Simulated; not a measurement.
`NBOCF` + CH₃NH₂ → `CNBOCF` + NH₃  (ligand exchange at a B–N bond)

Gas-phase electronic energies from the program, PBE0-D4/def2-TZVP geometries. CBS: MP2 limit from def2 TZ/QZ plus the TZ coupled-cluster correction, frozen cores. This one scheme is used for every species. DFT in def2-TZVPP. B3LYP here is the variant with VWN-RPA as its local correlation; programs differ in this. One conformer a species, not always the lowest.

```
         level  ΔE (kJ/mol)
           PBE         -1.4
         B3LYP          1.2
 HF/def2-TZVPP          5.9
MP2/def2-TZVPP         -5.9
```

Problem. What does CCSD(T)/CBS give? (An estimate is asked.)

Solution. The program gave: -6.1 kJ/mol. The listed levels differ from it by 4.7, 7.3, 12.0, 0.2 kJ/mol.

Largest T1 diagnostic among the species: 0.012.

The D4 term adds −5.1 kJ/mol with B3LYP and −2.9 kJ/mol with PBE0; it sums over pairs of atoms, weighted by their polarisabilities, and B3LYP, whose exchange is more repulsive, gets the larger term. In def2-TZVPP, CCSD(T) changes the Hartree–Fock value by −11.7 kJ/mol (the triples alone add −2.1 kJ/mol) and MP2 changes it by −11.8 kJ/mol.

CCSD(T)/CBS has its own doubt, a few kJ/mol and more with outer-core shells, so smaller differences from it don't rank the levels.

Wall times of runs on species here (4 to 13 atoms): PBE0-D4/def2-TZVPP single point (4 runs), 0.46 to 2 s each; CCSD(T)/def2-TZVPP single point (4 runs), 1.6 s to 2.9 min each. They ran on 2 to 4 threads of various AMD EPYC, Arm Neoverse and Intel Xeon processors (where recorded). Some hosts were shared, and the program was a development build.
